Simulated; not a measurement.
Reaction (ligand exchange at a V–F bond): `[CH3][V]([NH2])(=[O])[F]` + CH₃OH → `C[O][V]([CH3])([NH2])=[O]` + H–F

Program: an electronic-structure code. Geometries: PBE0-D4/def2-TZVP. ΔE: electronic, gas phase. CCSD(T)/CBS is the MP2 limit (def2-TZVPP, def2-QZVPP) plus CCSD(T) − MP2 in def2-TZVPP, frozen cores. This one scheme is used for every species. DFT in def2-TZVPP. For V outer-core shells are correlated without core-valence functions, which leaves a few kJ/mol of doubt a bond. Scalar relativity is left out up to krypton. Each species was taken in one conformer, which may not be the lowest.

| species | CAM-B3LYP-D4 energy (Eh) |
| --- | --- |
| `[CH3][V]([NH2])(=[O])[F]` | -1215.12703 |
| CH₃OH | -115.72582 |
| `C[O][V]([CH3])([NH2])=[O]` | -1230.36911 |
| H–F | -100.46752 |

Q: Work out ΔE.

A: ΔE = (-1230.36911) + (-100.46752) − (-1215.12703) − (-115.72582) = 0.01622 Eh = +0.44 eV. CCSD(T)/CBS gives +0.29 eV.

Largest T1 diagnostic among the species: 0.032, so the coupled-cluster value is less sure than usual.

Leaving LDA and LC-ωPBE aside and taking each functional with its dispersion term where it has one, the values, not all of them listed here, spread over 0.10 eV, from PBE-QIDH to ωB97X-V. LDA lies −0.10 eV from PBE without D4. In def2-TZVPP, CCSD(T) changes the Hartree–Fock value by −0.24 eV (the triples alone add −0.06 eV) and MP2 changes it by −0.32 eV.

Wall times of runs on species here: PBE0-D4/def2-TZVP vibrational analysis (4 runs), 1.2 s to 3.3 min each. They ran on 2 to 4 threads of Arm Neoverse V1 (where recorded), plus one NVIDIA H100 GPU for one of the runs. Some shared hosts and GPUs; development build.
